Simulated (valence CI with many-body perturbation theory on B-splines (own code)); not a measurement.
**Which ion has this spectrum?**

A relativistic CI+MBPT calculation for an atom or ion with 40 electrons gives these levels (eV):

```tsv
J	Parity	E	g
0	even	0.00	
1	even	138.49	1.49
4	even	147.00	1.04
2	even	149.84	1.16
3	even	151.70	1.08
2	even	282.40	1.36
0	even	283.10	
4	even	285.46	1.12
3	even	286.59	1.19
5	even	289.05	1.08
6	even	291.41	1.06
1	even	293.00	1.01
3	even	294.16	1.03
4	even	295.47	1.03
```

The energies are calculated, and their last digits are not significant.

Question: Which is it?
A. Bh67+
B. Ds70+
C. Mt69+
D. Nh73+

Answer: B. Ds70+, ground level (4d3/2^4) J=0.

The run behind this took 40 s on one thread of Intel Xeon at 2.3 GHz. The host was shared with other jobs, which can slow a run.
